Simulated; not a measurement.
Species: Ca II. Configuration: [Ar] 4s1.

Calculated with a radial shooting solver on a logarithmic mesh with Libxc functionals: Dirac Kohn-Sham, PBE, spin-unpolarised, spherical densities, point nucleus.

Energy parts (eV):
part                      energy
total                 -18506.404
kinetic                18652.279
electron-nucleus      -43846.023
Hartree                 7662.580
exchange-correlation    -975.241

Orbitals (lengths in bohr, moments of r in powers of bohr):
| orbital | occ. | eigenvalue (eV) | <r^2> | small-component weight |
|---|---|---|---|---|
| 1s1/2 | 2 | -3955.886 | 0.007943 | 5.11e-03 |
| 2s1/2 | 2 | -421.3003 | 0.1571 | 8.57e-04 |
| 2p1/2 | 2 | -344.1299 | 0.1317 | 8.35e-04 |
| 2p3/2 | 4 | -340.4427 | 0.1336 | 8.28e-04 |
| 3s1/2 | 2 | -53.9874 | 1.538 | 1.66e-04 |
| 3p1/2 | 2 | -35.1352 | 1.876 | 1.39e-04 |
| 3p3/2 | 4 | -34.7498 | 1.899 | 1.37e-04 |
| 4s1/2 | 1 | -8.9652 | 14.72 | 2.22e-05 |

The highest occupied level is 4s1/2 at -8.965 eV. Summed over all electrons, <r^2> = 30.27 bohr^2, which gives a Langevin (diamagnetic) susceptibility term of -24 x 10^-6 cm^3/mol.

The run behind this took 0.08 s on one thread (processor not recorded).
